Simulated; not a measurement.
A set of 12 reactions (ligand exchange), with CCSD(T)/CBS values in kJ/mol:

| reaction | ΔE |
| --- | --- |
| `[F][Ti]([F])([F])[I]` + HBr → `[F][Ti]([F])([F])[Br]` + HI | -9.6 |
| `F[SiH2]C[SiH2]F` + `OCO` → `OCO[SiH2]F` + `C[SiH2]F` | -96.3 |
| `FB(Cl)CCl` + HCl → `FB(Cl)Cl` + `CCl` | -76.0 |
| `[SiH3][Se][GeH3]` + `CO[SiH](O)Br` → `CO[SiH](Br)O[SiH3]` + `[GeH3][SeH]` | -35.8 |
| `O[SiH]([SiH3])CCl` + H₂S → `O[SiH]([SiH3])S` + `CCl` | -67.1 |
| `[SiH3][GeH2][SiH2][SiH2][GeH3]` + CH₃SH → `C[S][GeH2][SiH3]` + `[SiH3][SiH2][GeH3]` | -12.1 |
| `[OH][Al]([OH])[F]` + `O[SiH3]` → `[OH][Al]([F])[O][SiH3]` + H₂O | -25.9 |
| `F[C@H]1O[C@H]1[SiH3]` + `OCO` → `OCO[SiH3]` + `FC1CO1` | -83.6 |
| `C[O][Al]([F])[F]` + HBr → `[F][Al]([F])[Br]` + CH₃OH | -25.7 |
| `O[Si](F)(F)[SiH3]` + `NC(N)O` → `NC(O)N[SiH3]` + `O[SiH](F)F` | -57.4 |
| `[O]=[Mo]([OH])([F])([F])[Cl]` + HCl → `[O]=[Mo]([F])([F])([Cl])[Cl]` + H₂O | -10.5 |
| `BO[SiH2]C#C` + H–F → `BO[SiH2]F` + `C#C` | -107.5 |

Computed with an electronic-structure code on PBE0-D4/def2-TZVP structures; ΔE is electronic, products minus reactants. CCSD(T)/CBS is the MP2 limit (def2-TZVPP, def2-QZVPP) plus CCSD(T) − MP2 in def2-TZVPP, frozen cores. This one scheme is used for every species. DFT in def2-TZVPP. B3LYP here is the variant with VWN-RPA as its local correlation; programs differ in this. Elements past krypton have def2 core potentials. For Br, Ge, I, Mo, Se, Ti outer-core shells are correlated without core-valence functions, which leaves a few kJ/mol of doubt a bond. Scalar relativity is left out up to krypton. Each species was taken in one conformer, which may not be the lowest.

Q: Give the mean, mean absolute and largest difference (level minus CCSD(T)/CBS, kJ/mol) for: r2SCAN-D4, B3LYP-D4, ωB97M-V, B2PLYP, r2SCAN, PBE0, B3LYP, HF/def2-TZVPP, MP2/def2-TZVPP, CCSD/def2-TZVPP, SCS-MP2/def2-QZVPP, HF/CBS(def2), MP2/CBS(def2), CCSD/CBS(def2). (Estimate.)

A: the program gave:
| level | mean | mean absolute | largest |
| --- | --- | --- | --- |
| r2SCAN-D4 | 0.5 | 2.8 | 6.7 |
| B3LYP-D4 | -0.1 | 3.3 | 7.3 |
| ωB97M-V | 0.1 | 2.8 | 9.1 |
| B2PLYP | -2.0 | 4.6 | -7.8 |
| r2SCAN | 0.3 | 3.4 | 7.2 |
| PBE0 | 2.7 | 5.5 | 14.9 |
| B3LYP | -1.7 | 6.1 | -9.8 |
| HF/def2-TZVPP | -10.1 | 12.6 | -23.0 |
| MP2/def2-TZVPP | -1.5 | 3.8 | -10.8 |
| CCSD/def2-TZVPP | -0.5 | 3.9 | 11.1 |
| SCS-MP2/def2-QZVPP | -3.6 | 4.6 | -10.7 |
| HF/CBS(def2) | -11.2 | 13.4 | -26.2 |
| MP2/CBS(def2) | -2.2 | 4.5 | -14.7 |
| CCSD/CBS(def2) | -1.3 | 1.9 | 3.7 |

The largest T1 diagnostic in the set is 0.024, for `[O]=[Mo]([OH])([F])([F])[Cl]` (customary mark 0.02).

CCSD(T)/CBS is a level of theory with its own doubt, and the functionals carry their triple-zeta basis error, so these figures describe this set and don't rank the functionals.

Wall-clock times of runs on species here (2 to 17 atoms): PBE0-D4/def2-TZVPP single point (43 runs), 0.15 to 8.1 s each on 2 to 4 threads, plus one NVIDIA H100 GPU for 2 of the runs; B97M-V/def2-TZVPP single point (36 runs), 0.45 to 13 s each on 2 to 4 threads, plus one NVIDIA H100 GPU for one of the runs; MP2/def2-QZVPP single point (30 runs), 4.3 to 37 s each on 2 to 4 threads, plus one NVIDIA H100 GPU for 3 of the runs; PBE0-D4/def2-TZVP vibrational analysis (35 runs), 0.8 s to 3.2 min each on 2 to 4 threads, plus one NVIDIA H100 GPU for one of the runs. They ran on various AMD EPYC, Arm Neoverse and Intel Xeon processors (where recorded). Some hosts and some GPUs were shared with other jobs. The program was a development build.
